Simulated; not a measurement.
Redistribution: C3H7F + CH2ClI → C3H7I + CH2ClF

Species: C3H7F (2-fluoropropane) `CC(C)F`, singlet; CH2ClI (chloroiodomethane) `ClCI`, singlet; C3H7I (2-iodopropane) `CC(C)I`, singlet; CH2ClF (chlorofluoromethane) `FCCl`, singlet. The partners trade F for I; both sit on C, so the bond types are kept.

Shapes, held fixed at every level: PBE0-D4/def2-TZVP. Programs: an electronic-structure code. The zero-point and thermal change to 298 K, harmonic and unscaled (PBE0-D4/def2-TZVP), is +1.5 kJ/mol.

(1) Estimate ΔH(298 K) of this reaction.

Results:

(1) The highest level, CCSD(T)/def2-TZVPP, gives ΔH(298 K) = -3.4 kJ/mol; the levels span -6.8 to +2.7. That is about zero within the method's error. They disagree on the sign: 3 of 8 are positive. The column of differences is taken from that level and isn't an error. No measured value is set beside it here. For atoms past krypton def2 sets carry core potentials with scalar relativity. Correlated rows may include outer-core shells of I, which these sets cover unevenly.

| level | kind | ΔH(298 K) (kJ/mol) | less CCSD(T)/def2-TZVPP |
| --- | --- | --- | --- |
| HF/def2-TZVPP | Hartree–Fock | +2.7 | +6.1 |
| SPW92/def2-TZVPP | LDA | -1.2 | +2.2 |
| PBE-D4/def2-TZVPP | GGA | -1.5 | +1.9 |
| BHLYP-D4/def2-TZVPP | global hybrid | +0.5 | +3.9 |
| PBE0-D4/def2-TZVPP | global hybrid | -1.6 | +1.8 |
| B2PLYP/def2-TZVPP | double hybrid | +0.6 | +4.0 |
| MP2/def2-TZVPP | perturbation theory | -6.8 | -3.4 |
| CCSD(T)/def2-TZVPP | coupled cluster or CI | -3.4 | 0.0 |

Time and hardware: 28 timed runs behind this (inputs of 5 to 11 atoms) took 0.35 s to 2.6 min of wall time each (median 2.3 s), on 2 to 4 threads of Arm Neoverse V1 or Arm Neoverse V2 (where recorded). Among them: PBE-D4/def2-TZVPP single point (4 runs), 0.7 to 2.5 s each; PBE0-D4/def2-TZVP vibrational analysis (4 runs), 9.5 s to 2 min each. Each time covers all that its run computed. Some hosts were shared, so the times are rough. The program was a development build.
